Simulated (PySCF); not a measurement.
Level of theory: M06-2X/def2-TZVP // PBE0-D3(BJ)/def2-SVP (PySCF). All species are isolated molecules in the gas phase. One relaxed conformer stands for a flexible species; it need not be the lowest. Delta-SCF ions had no search for a lower state. Excitations are Tamm–Dancoff values on a coarser integration grid. The basis has no diffuse functions, so Rydberg states are missing or too high.

Reference species: [Ga(CH3)3(NH3)] (neutral, multiplicity 1).

The T1 excitation (TDA) is 6.03 eV and the vertical ionisation energy (Delta-SCF) is 8.87 eV. The HOMO comes out as -7.89 eV and the HOMO–LUMO gap is 8.41 eV.

Changed species: [Ga(CH3)3(H2O)] (adduct with H2O; the reference has adduct with NH3).

### Question
Predict the effect on the T1 excitation (TDA), vertical ionisation energy (Delta-SCF), HOMO and HOMO–LUMO gap.

### Answer
the T1 excitation (TDA) drops by 0.05 eV, to 5.98 eV; the vertical ionisation energy (Delta-SCF) rises by 0.24 eV, to 9.11 eV; the HOMO falls by 0.21 eV, to -8.10 eV; the HOMO–LUMO gap increases by 0.11 eV, to 8.52 eV.
